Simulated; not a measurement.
Correlation energies of `N[Si]1(O)CO1` by basis set

Z-matrix (Å, degrees):
```
Si
O 1 1.630
C 1 1.797 2 123.3
N 1 1.679 2 104.8 3 -158.5
O 1 1.635 2 122.1 3 63.1
H 2 0.958 1 117.0 3 -14.2
H 3 1.089 1 123.3 2 -156.5
H 3 1.089 1 123.8 2 11.0
H 4 1.004 1 122.5 2 13.1
H 4 1.004 1 123.3 2 -166.5
```

The species carries charge 0 and has multiplicity 1. All single points use the PBE0-D4/def2-TZVP geometry. It is one conformer, not always the lowest. Frozen core, restricted reference, the Gaussian-basis code of the program. CBS rows extrapolate triple and quadruple zeta; past MP2 they add the triple-zeta difference.

| basis | HF (Eh) | MP2 corr. | CCSD corr. | (T) | CCSD(T) total |
| --- | --- | --- | --- | --- | --- |
| def2-SVP | -533.65937 | ? | ? | -0.02090 | ? |
| def2-TZVPP | ? | -0.96860 | -0.99037 | -0.03893 | ? |
| def2-QZVPP | -534.10797 | -1.04306 | – | – | – |
| CBS(def2) | -534.11096 | -1.09821 | ? | as TZ | ? |

Task: Fill in the withheld values. (An estimate is asked.)

Result: the program gave: def2-SVP MP2 corr.: -0.76511; def2-SVP CCSD corr.: -0.79809; def2-SVP CCSD(T) total: -534.47836; def2-TZVPP HF (Eh): -534.08626; def2-TZVPP CCSD(T) total: -535.11556; CBS(def2) CCSD corr.: -1.11999; CBS(def2) CCSD(T) total: -535.26988.

Wall-clock times of runs on this molecule (10 atoms): PBE0-D4/def2-SVP single point, 1.1 s; CCSD(T)/def2-SVP single point, 4.3 s; PBE0-D4/def2-TZVP relaxation, 56 s; PBE0-D4/def2-TZVP vibrational analysis, 1.9 min. They ran on 4 threads of Intel Xeon Platinum 8375C. The hosts were shared, so the times are rough. The program was a development build.
